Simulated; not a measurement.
A set of 12 reactions (redistribution), with CCSD(T)/CBS values in kJ/mol:

| reaction | ΔE |
| --- | --- |
| `S[SiH2]BCl` + `CCO[SiH3]` → `[SiH3]OBCl` + `CC[SiH2]S` | -239.7 |
| `C[SiH2]CBr` + `C[SiH2][GeH2][OH]` → `O[SiH2]CBr` + `C[SiH2][GeH2][CH3]` | -62.2 |
| `CC[Se]C=N` + `C[SiH2]N` → `CC[Se]C` + `N=C[SiH2]N` | 39.3 |
| `B1N[SiH2]1` + `C[SiH2][SiH]([AlH2])Cl` → `C[SiH2]B1N[SiH2]1` + `[AlH2][SiH2]Cl` | 10.7 |
| `NB(S)Br` + `C[O][Hf]([Cl])([Cl])[Cl]` → `COB(S)Br` + `[NH2][Hf]([Cl])([Cl])[Cl]` | 67.4 |
| `[CH3][Sn][Cl]` + `CO[CH2][ZnH]` → `C[O][Sn][Cl]` + `C[CH2][ZnH]` | -142.8 |
| `S[SiH2]BCl` + `BB(C)CCl` → `S[SiH2]BCCl` + `BB(C)Cl` | -15.7 |
| `[F][GeH]([F])[Cl]` + `C[SiH2]Br` → `[CH3][Ge]([F])([F])[Cl]` + `[SiH3]Br` | -7.2 |
| `S[SiH]1BO1` + `C[O][SnH]([Cl])[Cl]` → `B1O[SiH2]1` + `C[O][Sn]([SH])([Cl])[Cl]` | 5.1 |
| `CBI` + `C=[CH][GeH]([NH2])[Cl]` → `C=CBI` + `[CH3][GeH]([NH2])[Cl]` | -20.4 |
| `C=N[SiH2]O[SiH3]` + `FC(F)(F)[TeH]` → `C=N[SiH2][TeH]` + `FC(F)(F)O[SiH3]` | 14.3 |
| `[BH2][SnH2][C]#C` + `COB(F)Cl` → `C#[C][SnH2][Cl]` + `BB(F)OC` | 7.4 |

Computed with an electronic-structure code on PBE0-D4/def2-TZVP structures; ΔE is electronic, products minus reactants. CCSD(T)/CBS is the MP2 limit (def2-TZVPP, def2-QZVPP) plus CCSD(T) − MP2 in def2-TZVPP, frozen cores. This one scheme is used for every species. Functionals use def2-TZVPP. def2 core potentials past Kr. For Br, Ge, Hf, I, Se, Sn, Te outer-core shells are correlated without core-valence functions, which leaves a few kJ/mol of doubt a bond. Scalar relativity is left out up to krypton. Each species was taken in one conformer, which may not be the lowest. Close contacts that the SMILES don't draw, and that count in the energies: Cl···B 2.14 Å in `S[SiH2]BCCl`.

Question: Give the mean, mean absolute and largest difference (level minus CCSD(T)/CBS, kJ/mol) for: PBE-D4, PBE0-D4, ωB97X-V, B2PLYP, PBE, MP2/def2-TZVPP, SCS-MP2/def2-TZVPP, CCSD/def2-TZVPP, CCSD(T)/def2-TZVPP, HF/def2-QZVPP, MP2/def2-QZVPP, SCS-MP2/def2-QZVPP, HF/CBS(def2), MP2/CBS(def2). (Estimate.)

Answer: Computed: 
| level | mean | mean absolute | largest |
| --- | --- | --- | --- |
| PBE-D4 | 3.6 | 5.9 | 15.4 |
| PBE0-D4 | 2.3 | 5.6 | -16.0 |
| ωB97X-V | 2.1 | 3.6 | 6.7 |
| B2PLYP | 1.3 | 2.5 | 5.5 |
| PBE | 3.9 | 5.9 | 16.2 |
| MP2/def2-TZVPP | -0.8 | 4.0 | -10.5 |
| SCS-MP2/def2-TZVPP | 0.1 | 2.2 | 4.8 |
| CCSD/def2-TZVPP | 1.2 | 3.1 | 9.8 |
| CCSD(T)/def2-TZVPP | 1.0 | 2.3 | 7.1 |
| HF/def2-QZVPP | 0.3 | 7.8 | 21.5 |
| MP2/def2-QZVPP | -1.4 | 3.8 | -11.6 |
| SCS-MP2/def2-QZVPP | -0.4 | 2.2 | -5.6 |
| HF/CBS(def2) | 0.3 | 7.8 | 21.6 |
| MP2/CBS(def2) | -1.8 | 3.8 | -11.8 |

The largest T1 diagnostic in the set is 0.017, for `B1O[SiH2]1` (customary mark 0.02).

CCSD(T)/CBS is a level of theory with its own doubt, and the functionals carry their triple-zeta basis error, so these figures describe this set and don't rank the functionals.

Wall times of runs on species here (5 to 14 atoms): PBE-D4/def2-TZVPP single point (47 runs), 0.8 to 10 s each on 2 to 4 threads, plus one NVIDIA H100 GPU for 2 of the runs; PBE0-D4/def2-TZVPP single point (47 runs), 0.9 to 13 s each on 2 to 4 threads, plus one NVIDIA H100 GPU for 2 of the runs; CCSD(T)/def2-QZVPP single point (4 runs), 11 to 89 s each on 2 to 4 threads, plus one NVIDIA H100 GPU for 3 of the runs; MP2/def2-QZVPP single point (41 runs), 5.5 to 61 s each on 2 to 4 threads, plus one NVIDIA H100 GPU for 3 of the runs; CCSD(T)/def2-TZVPP single point (45 runs), 4 s to 22 min each on 2 to 4 threads, plus one NVIDIA H100 GPU for 6 of the runs; PBE0-D4/def2-TZVP vibrational analysis (36 runs), 20 s to 5.6 min each on 2 to 4 threads. They ran on various AMD EPYC, Arm Neoverse and Intel Xeon processors (where recorded). Some hosts and some GPUs were shared with other jobs. The program was a development build.
